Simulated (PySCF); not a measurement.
**Finite-field polarisability of At²⁺ (astatine, charge +2)**

[Xe] 4f14 5d10 6s2 6p3, high-spin 4S determinant. All numbers are calculated (PySCF 2.14, a scalar-relativistic core potential, in def2-QZVPPD with the def2 core potential (60 electrons) (8s7p5d4f1g, 91 functions)). Frozen: 5s2 5p6 5d10. Energy changes in a uniform field (μhartree):

```json
{"axis": "x", "F (au)": "0.0036", "HF": "-102.801", "MP2": "-103.062", "CCSD": "-103.272", "CCSD(T)": "-103.345"}
{"axis": "x", "F (au)": "0.0072", "HF": "-411.265", "MP2": "-412.310", "CCSD": "-413.148", "CCSD(T)": "-413.439"}
```

(1) Derive α along x at CCSD(T) from the two fields.

(2) And the mean polarisability at each level?

Spin-orbit coupling is strong in this species (close to jj coupling), so the high-spin LS determinant is a model state, not a physical level.

Answers

(1) With ΔE = −αF²/2 − γF⁴/24, α = −(16 ΔE(F) − ΔE(2F))/(6F²) = 15.95 bohr³.

(2) HF 15.86, MP2 15.90, CCSD 15.94, CCSD(T) 15.95 bohr³.
